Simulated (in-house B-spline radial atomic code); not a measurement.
**U⁷⁺: [Xe] 4f14 5d10 6s2 6p4 9g1 (an excited or competing configuration)**

Level of theory: Dirac-Hartree-Fock, average of configuration, Fermi nucleus of rms radius 5.8571 fm; calculated with a B-spline radial code for spherical atoms.

Screening seen three ways: the hydrogenic charge with the same mean radius, Z_r = [3n² - l(l+1)]/(2<r>), the one with the same energy, Z_e = n√(-2ε), and Slater's rules. Values are occupation-weighted means over j. An effective charge above Z reflects the relativistic contraction of the inner shells.

| shell | electrons | ε (eV) | <r> (bohr) | Z_r | Z_e | Slater |
| --- | --- | --- | --- | --- | --- | --- |
| 1s | 2 | -116550 | 0.01366 | 109.82 | 92.55 | 91.70 |
| 2s | 2 | -22043 | 0.05653 | 106.14 | 80.50 | 87.85 |
| 2p | 6 | -18679 | 0.05263 | 95.01 | 74.10 | 87.85 |
| 3s | 2 | -5729.8 | 0.147 | 91.81 | 61.56 | 80.75 |
| 3p | 6 | -4767.6 | 0.1505 | 83.08 | 56.16 | 80.75 |
| 3d | 10 | -3782.8 | 0.1384 | 75.84 | 50.02 | 70.85 |
| 4s | 2 | -1585.3 | 0.3197 | 75.06 | 43.18 | 64.25 |
| 4p | 6 | -1261.4 | 0.3416 | 67.32 | 38.51 | 64.25 |
| 4d | 10 | -889.75 | 0.3568 | 58.86 | 32.35 | 52.85 |
| 4f | 14 | -514.03 | 0.3541 | 50.84 | 24.59 | 41.45 |
| 5s | 2 | -447.85 | 0.669 | 56.05 | 28.69 | 34.35 |
| 5p | 6 | -342.69 | 0.7444 | 49.03 | 25.09 | 34.35 |
| 5d | 10 | -215 | 0.8661 | 39.83 | 19.88 | 20.85 |
| 6s | 2 | -149.18 | 1.381 | 39.11 | 19.87 | 14.95 |
| 6p | 4 | -117.6 | 1.573 | 33.70 | 17.64 | 14.95 |
| 9g | 1 | -11.345 | 13.01 | 8.57 | 8.22 | - |

The least bound orbital is 9g7/2 at -11.34 eV, and it is also the most diffuse (<r> = 13.02 bohr).

Spin-orbit splittings of the orbital energies (j = l + 1/2 above j = l - 1/2 when positive): 2p 3831 eV, 3p 891.9 eV, 3d 179.5 eV, 4p 235.6 eV, 4d 43.65 eV, 4f 11.22 eV, 5p 56.17 eV, 5d 8.691 eV, 6p 13.02 eV, 9g -0.003174 eV.

For the 1s electron the small component carries 12.7 % of the norm, the zero-frequency Breit interaction raises the level by 510.9 eV, self-energy by 350 eV, and vacuum polarisation lowers it by 87.19 eV.

Timing: the run behind this took 1.9 s of wall time on one thread (processor not recorded).
